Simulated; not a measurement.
Reaction (ligand exchange at a B–O bond): `FBOCF` + `O[SiH2]O` → `O[SiH2]OBF` + `OCF`

Program: an electronic-structure code. Geometries: PBE0-D4/def2-TZVP. ΔE: electronic, gas phase. CCSD(T)/CBS adds triple-zeta CCSD(T) − MP2 to the extrapolated MP2 energy (def2 sets, frozen cores). Functionals use def2-TZVPP. Each species was taken in one conformer, which may not be the lowest.

```tsv
level	ΔE (kcal/mol)
BHLYP-D4	-2.6
CAM-B3LYP	-1.9
```

Task: What does CCSD(T)/CBS give? (An estimate is asked.)

Result: The calculation gave: -1.7 kcal/mol. The listed levels differ from it by -0.9, -0.2 kcal/mol.

Largest T1 diagnostic among the species: 0.013.

Leaving LDA and LC-ωPBE aside and taking each functional with its dispersion term where it has one, the values, not all of them listed here, spread over 0.9 kcal/mol, from BHLYP-D4 to PBE-D4. In def2-TZVPP, CCSD(T) changes the Hartree–Fock value by +1.1 kcal/mol (the triples alone add +0.2 kcal/mol) and MP2 changes it by +1.3 kcal/mol.

CCSD(T)/CBS has its own doubt, a few kJ/mol and more with outer-core shells, so smaller differences from it don't rank the levels.

Wall-clock times of runs on species here (6 to 9 atoms): PBE-D4/def2-TZVPP single point (4 runs), 0.85 to 4.2 s each; CCSD(T)/def2-TZVPP single point (4 runs), 7.5 s to 3.1 min each. They ran on 2 to 4 threads of Arm Neoverse N1 or Arm Neoverse V1 (where recorded). Some hosts were shared, and the program was a development build.
